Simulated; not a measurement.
Input:
A basis named .json is the Basis Set Exchange file of that set.

Input:
```yaml
crystal:
  periodic: [false, false, false]
  atoms:
    - {symbol: Ti, position_ang: [-0.06250553, -0.34995921, -0.15182726]}
    - {symbol: O, position_ang: [1.12299645, 0.66889612, -0.65082988]}
    - {symbol: O, position_ang: [-0.95110625, 0.29349171, 1.06835486]}
basis:
  gaussian:
    orbitals: def2-QZVPP.json
    fitting: {mean_field: def2-universal-jkfit, correlation: def2-QZVPP-RIFIT.json}
magnetization: {spin_polarized: false}
correlation: {method: mp2, electrons: outside_noble_gas}
```

Problem. Predict the final energy.

Solution. -998.93233 Eh (RI-MP2/def2-QZVPP). The basis has 207 functions.
